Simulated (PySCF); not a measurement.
C$_{3}$H$_{8}$AlClO (SMILES C[CH](C)[Al]([OH])[Cl]), singlet, geometry from GFN2-xTB (such geometries of metal compounds can be far from the true shape).

Input for PySCF:
```python
from pyscf import gto, scf, dft, solvent

mol = gto.Mole()
mol.atom = '''
    Al    0.203443    0.320491    0.522182
    Cl   -0.363597   -1.066646    1.905996
    O     0.599337    1.836144    1.020723
    H     0.827634    2.719766    1.270142
    C     0.341926   -0.126738   -1.452399
    C     0.004624    1.085540   -2.324972
    C    -0.518175   -1.339461   -1.820255
    H     1.386553   -0.394261   -1.670151
    H     0.202779    0.870964   -3.376200
    H    -1.045117    1.355587   -2.223933
    H     0.604692    1.945272   -2.032354
    H    -0.295832   -2.182864   -1.167023
    H    -0.332047   -1.645937   -2.850741
    H    -1.577208   -1.107128   -1.720069
'''
mol.basis = '6-31g'
mol.charge = 0
mol.spin = 0
mol.verbose = 4
mol.build()

mf = dft.RKS(mol)
mf.xc = 'pbe0'
mf = mf.PCM()
mf.with_solvent.method = 'IEF-PCM'
mf.with_solvent.eps = 7.4257
mf.kernel()
```

Task: What Mulliken (on the basis functions themselves) charges in atom order does PBE0/6-31G, IEF-PCM(tetrahydrofuran) run with PySCF give?

Result: Al1 1.15, Cl2 -0.39, O3 -0.97, H4 0.45, C5 -0.50, C6 -0.48, C7 -0.49, H8 0.20, H9 0.17, H10 0.17, H11 0.18, H12 0.18, H13 0.17, H14 0.17

Task: Give the dipole moment at the level PBE0/6-31G, IEF-PCM(tetrahydrofuran).

Result: 3.38 D

Task: Give the HOMO energy at the level PBE0/6-31G, IEF-PCM(tetrahydrofuran).

Result: -7.28 eV

Task: Predict the nuclear repulsion energy from PBE0/6-31G, IEF-PCM(tetrahydrofuran).

Result: 348.0693 Eh

Task: What is the computed HOMO-LUMO gap (PBE0/6-31G, IEF-PCM(tetrahydrofuran))?

Result: 7.30 eV

Task: What is the computed total energy (PBE0/6-31G, IEF-PCM(tetrahydrofuran))?

Result: -896.5030 Eh
